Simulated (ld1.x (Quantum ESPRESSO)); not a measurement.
## Logarithmic derivatives: technetium (Tc), ultrasoft

| Quantity | Value |
| --- | --- |
| Element | technetium |
| Generator | ld1.x (Quantum ESPRESSO) 7.5 |
| Type | ultrasoft |
| Functional | PBEsol |
| Relativity | scalar-relativistic |
| Frozen core | [Ar] 3d10 |
| Valence charge | 15 |
| Reference configuration | 4s2 4p6 4d5 5s2 5p0 |
| Partial waves | 4s (bound): rcut 1.85, rcutus 2.15 bohr; 5s (bound): rcut 1.85, rcutus 2.15 bohr; 4p (bound): rcut 1.80, rcutus 2.00 bohr; 5p (bound, empty): rcut 1.80, rcutus 2.00 bohr; 4d (bound): rcut 1.90, rcutus 2.00 bohr; 4d channel at 2.65 Ry: rcut 1.90, rcutus 2.00 bohr |
| Local potential | all-electron potential smoothed inside 1.65 bohr (lloc = -1) |
| Core correction | Bessel-smoothed model core inside 1.20 bohr |
| Augmentation charge | PSQ, inside the norm-conserving radii |

The phase is arctan(r·u′/u) with u = r·R(r), unwrapped; energies in Ry, scanned from -7 to 5 Ry. A pole is an energy at which the radial function vanishes at the test radius. The pseudo phase is shifted by a multiple of π to meet the all-electron one at the reference energy, and phase errors are pseudo minus all-electron; the curves can meet again beyond the range given. Levels narrower than the energy grid can be missing from the lists of poles.

For each channel, where are the poles, and over which energies does the pseudopotential scatter like the atom?

```json
{"channel": "s", "radius (bohr)": "2.36", "reference energy (Ry)": "-0.37", "poles, all-electron": "-5.32, 3.75", "poles, pseudo": "-5.32, 3.86", "unbroken range about the reference energy with phases within 0.05 rad": "the whole range", "phase error 1 Ry above the reference energy (rad)": "+0.003"}
{"channel": "p", "radius (bohr)": "2.36", "reference energy (Ry)": "-0.10", "poles, all-electron": "-3.17", "poles, pseudo": "-5.64, -3.17, 4.76", "unbroken range about the reference energy with phases within 0.05 rad": "above -5.4", "phase error 1 Ry above the reference energy (rad)": "-0.017"}
{"channel": "d", "radius (bohr)": "2.36", "reference energy (Ry)": "-0.49", "poles, all-electron": "0.17", "poles, pseudo": "0.99, 3.29", "unbroken range about the reference energy with phases within 0.05 rad": "-0.6 to -0.2", "phase error 1 Ry above the reference energy (rad)": "+0.254"}
```

The ghost test of this file was not conclusive. Its overlap operator is not positive definite in a basis up to 400 Ry (lowest eigenvalue p -0.33, d -6.64), so the file is unfit for use: the generalised eigenproblem breaks down once the basis is large enough, and its test numbers describe a broken file.

Phases in the s channel:

```
E (Ry)  all-electron  pseudo
 -7.00         1.382   1.382
 -6.74         1.374   1.375
 -6.48         1.365   1.365
 -6.22         1.352   1.352
 -5.96         1.329   1.329
 -5.70         1.267   1.268
 -5.44        -0.644  -0.642
 -5.18        -1.676  -1.675
 -4.92        -1.731  -1.730
 -4.66        -1.755  -1.754
 -4.40        -1.771  -1.771
 -4.14        -1.785  -1.784
 -3.88        -1.798  -1.798
 -3.62        -1.811  -1.811
 -3.36        -1.825  -1.825
 -3.10        -1.841  -1.841
 -2.84        -1.859  -1.858
 -2.58        -1.879  -1.879
 -2.32        -1.903  -1.902
 -2.06        -1.931  -1.931
 -1.80        -1.966  -1.966
 -1.54        -2.011  -2.010
 -1.28        -2.069  -2.069
 -1.02        -2.148  -2.148
 -0.76        -2.261  -2.261
 -0.50        -2.430  -2.430
 -0.24        -2.691  -2.691
  0.02        -3.072  -3.071
  0.28        -3.512  -3.510
  0.54        -3.875  -3.873
  0.80        -4.119  -4.116
  1.06        -4.277  -4.274
  1.32        -4.384  -4.381
  1.58        -4.460  -4.457
  1.84        -4.516  -4.513
  2.10        -4.560  -4.556
  2.36        -4.595  -4.591
  2.62        -4.625  -4.620
  2.88        -4.649  -4.644
  3.14        -4.671  -4.665
  3.40        -4.690  -4.684
  3.66        -4.707  -4.700
  3.92        -4.723  -4.716
  4.18        -4.738  -4.730
  4.44        -4.752  -4.743
  4.70        -4.766  -4.756
  4.96        -4.780  -4.768
```

The calculation behind this took 1.4 s of wall time on one thread (processor not recorded).
